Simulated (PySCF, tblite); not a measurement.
Isomers of C6H11NOSi, one GFN2-xTB conformer each. Single-point energies are computed at PBE0/pcSseg-1 (PySCF, gas phase, no added dispersion term), electronic only.

Question: Rank them by PBE0/pcSseg-1 energy, lowest first (kcal/mol).
A. `[N:1]#[C:2][CH2:3][C@@H:4]1[CH2:5][SiH2:6][CH2:7][CH2:8][O:9]1` with C2–C3–C4–C5 -65°, C3–C4–C5–Si6 -176°, C4–C5–Si6–C7 40°, C5–Si6–C7–C8 -39°, Si6–C7–C8–O9 55°
B. `[CH3:1][CH2:2][CH2:3][C@@:4]([SiH3:5])([C:6]#[N:7])[CH:8]=[O:9]` with C1–C2–C3–C4 180°, C2–C3–C4–Si5 -176°, C3–C4–C8–O9 28°
C. `[CH3:1][O:2]/[C:3](=[CH:4]/[SiH2:5][CH3:6])[CH2:7][C:8]#[N:9]` with C1–O2–C3–C4 -3°, C3–C4–Si5–C6 -179°, O2–C3–C7–C8 -97°
D. `[CH3:1]/[C:2]([CH2:3][C:4]([NH2:5])=[O:6])=[C:7]1/[CH2:8][SiH2:9]1` with C1–C2–C3–C4 77°, C2–C3–C4–N5 65°, C3–C4–N5–H -7° and -176°
E. `[CH3:1]/[CH:2]=[C:3](\[C:4]#[N:5])[O:6][SiH2:7][CH2:8][CH3:9]` with C2–C3–O6–Si7 2°, C3–O6–Si7–C8 178°, O6–Si7–C8–C9 -177°
F. `[CH:1]#[C:2][C@@H:3]([CH3:4])[N:5]([CH3:6])[C:7](=[O:8])[SiH3:9]` with C2–C3–N5–C6 -60°, C3–N5–C7–O8 -2°

Answer: E (0.0), A (5.0), B (16.5), C (21.9), D (22.5), F (46.3).

As drawn, the lowest has a C≡N group, an Si–O bond and a C=C bond outside aromatic rings, which the highest lacks; the highest has a C=O bond, a C≡C bond and a C(=O)–N unit, which the lowest lacks. Neighbours under 2.5 kcal/mol apart (CO/C(=C/[SiH2]C)CC#N and C/C(CC(N)=O)=C1/C[SiH2]1) can change places with a better method, another conformer or zero-point energy. GFN2-xTB itself gives, in the same order: 0.0, 18.9, 26.2, 38.4, 39.1, 34.6. Both levels put the same isomer lowest; measured from each level's own lowest isomer, the values differ by up to 16.6 kcal/mol (C/C(CC(N)=O)=C1/C[SiH2]1: 39.1 against 22.5).

Question: Which frontier levels, dipoles and rotational constants go with these structures?

Answer: 
```
                     SMILES  HOMO (eV, PBE0/pcSseg-1)  LUMO (eV)  dipole (D)       A, B, C (MHz)
       C/C=C(\C#N)O[SiH2]CC                     -7.27      -1.03        4.28  2943, 613.9, 515.9
     N#CC[C@@H]1C[SiH2]CCO1                     -7.82       0.67        3.92  2659, 843.1, 681.1
   CCC[C@@]([SiH3])(C#N)C=O                     -7.97      -1.43        2.56  1595, 982.0, 851.1
       CO/C(=C/[SiH2]C)CC#N                     -7.15      -0.28        4.47  1485, 949.0, 643.9
   C/C(CC(N)=O)=C1/C[SiH2]1                     -6.91      -0.52        3.65  2718, 752.4, 660.7
C#C[C@@H](C)N(C)C(=O)[SiH3]                     -6.93      -0.16        3.54  2431, 789.5, 754.3
```

Question: What happens when harmonic zero-point energies from GFN2-xTB frequencies are added?

Answer: 
| SMILES | ZPE (kcal/mol) | electronic (kcal/mol) | with ZPE (kcal/mol) |
| --- | --- | --- | --- |
| C/C=C(\C#N)O[SiH2]CC | 96.5 | 0.0 | 0.0 |
| N#CC[C@@H]1C[SiH2]CCO1 | 98.3 | 5.0 | 6.8 |
| CCC[C@@]([SiH3])(C#N)C=O | 95.3 | 16.5 | 15.2 |
| CO/C(=C/[SiH2]C)CC#N | 95.6 | 21.9 | 21.0 |
| C/C(CC(N)=O)=C1/C[SiH2]1 | 96.5 | 22.5 | 22.5 |
| C#C[C@@H](C)N(C)C(=O)[SiH3] | 94.2 | 46.3 | 44.0 |

The zero-point energies span 4.1 kcal/mol. The order is unchanged.

Question: As an exercise, what shares would exp(−E/RT) give at 1000 K from these electronic energies alone (no entropy, no degeneracies)?

Answer: RT = 1.987 kcal/mol: C/C=C(\C#N)O[SiH2]CC 92.5 %, N#CC[C@@H]1C[SiH2]CCO1 7.4 %, CCC[C@@]([SiH3])(C#N)C=O under 0.1 %, CO/C(=C/[SiH2]C)CC#N under 0.1 %, C/C(CC(N)=O)=C1/C[SiH2]1 under 0.1 %, C#C[C@@H](C)N(C)C(=O)[SiH3] under 0.1 %.

Wall-clock times with 20 atoms in the input: PBE0/pcSseg-1 NMR shielding in PySCF (6 runs), 74 s to 1.7 min each. They ran on one thread of Arm Neoverse N1 or Arm Neoverse V1. The times give a sense of scale. The hosts were shared, so the times are rough.
